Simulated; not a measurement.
Program: an electronic-structure code.

Input:

```yaml
crystal:
  periodic: [false, false, false]
  atoms:
    - { symbol: W, position_ang: [0.070833, -0.364119, 0.155314] }
    - { symbol: F, position_ang: [-0.077956, 0.265576, 1.946015] }
    - { symbol: H, position_ang: [1.376934, 0.321583, -0.660027] }
    - { symbol: H, position_ang: [-0.097007, 1.269287, -0.120595] }
    - { symbol: H, position_ang: [-1.442253, 0.284729, -0.089673] }
    - { symbol: Cl, position_ang: [-0.641439, -2.311757, -0.843035] }
    - { symbol: H, position_ang: [-0.300591, 0.160597, -1.384201] }
    - { symbol: Br, position_ang: [2.148068, -1.947107, 1.669519] }
    - { symbol: H, position_ang: [1.701313, -1.219289, 2.816781] }
basis:
  gaussian: { orbitals: def2-SVP }
hamiltonian:
  xc: r2scan
neb:
  order_check: false
  images: 5
  f_tol: 0.05
  max_iterations: 8
  final_atoms:
    - { symbol: W, position_ang: [0.26726065, -0.49176977, -0.09530081] }
    - { symbol: F, position_ang: [-0.00207216, -1.00080253, 2.31515324] }
    - { symbol: H, position_ang: [0.71628144, 0.95211606, 0.6313074] }
    - { symbol: H, position_ang: [0.13684052, 0.8361886, -1.09194353] }
    - { symbol: H, position_ang: [-0.8853364, 0.63904884, 0.31515741] }
    - { symbol: Cl, position_ang: [-1.6124461, -1.78953014, -0.14835102] }
    - { symbol: H, position_ang: [0.6675352, -0.67120426, -1.72347789] }
    - { symbol: Br, position_ang: [2.55775873, -1.01334125, 0.6853026] }
  initial_path: idpp
```

Run as:

```bash
$ dft run input.yaml --threads 4 --pin off --max-ram 5120MiB --backend cpu --events-out ev --progress --plain --runs-dir out
```

Q: Does this input run?

A: The input was rejected before any iteration.

```
Error: invalid value for `neb.final_atoms`: lists 8 atoms but crystal.atoms has 9 — the final endpoint must contain the same atoms in the same order
```

The r2SCAN/def2-SVP path search behind this (9 atoms in its input) lasted 0.03 s of wall time on 4 threads of Arm Neoverse V2. The host was shared, and the program was a development build.
